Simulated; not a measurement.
Computed with an electronic-structure code on PBE0-D4/def2-TZVP structures; ΔE is electronic, products minus reactants. CCSD(T)/CBS adds triple-zeta CCSD(T) − MP2 to the extrapolated MP2 energy (def2 sets, frozen cores). This one scheme is used for every species. Functionals use def2-TZVPP. One conformer a species, not always the lowest.

Consider the substitution at a C–O bond: `C=COBO` + `C1=CN1` → `C=CN1C=C1` + `OBO`.

| level | ΔE (eV) |
| --- | --- |
| PBE-D4 | -0.38 |
| B2PLYP | -0.36 |
| r2SCAN | -0.36 |
| HF/def2-TZVPP | -0.28 |

Question: What does CCSD(T)/CBS give? (Best estimate.)

Answer: The calculation gave: -0.39 eV. The listed levels differ from it by 0.01, 0.03, 0.03, 0.11 eV.

Largest T1 diagnostic among the species: 0.013.

In def2-TZVPP, CCSD(T) changes the Hartree–Fock value by −0.09 eV (the triples alone add −0.02 eV) and MP2 changes it by −0.17 eV. The D4 term adds −0.03 eV with B3LYP and −0.02 eV with PBE0; it sums over pairs of atoms, weighted by their polarisabilities, and B3LYP, whose exchange is more repulsive, gets the larger term.

B3LYP here is the variant with VWN-RPA as its local correlation; programs differ in this.

CCSD(T)/CBS has its own doubt, a few kJ/mol and more with outer-core shells, so smaller differences from it don't rank the levels.

Wall times of runs on species here (6 to 10 atoms): PBE-D4/def2-TZVPP single point (4 runs), 0.9 to 3.7 s each; PBE0-D4/def2-TZVP vibrational analysis (3 runs), 23 s to 3.2 min each. They ran on 2 threads of various AMD EPYC and Arm Neoverse processors. The hosts were shared, and the program was a development build.
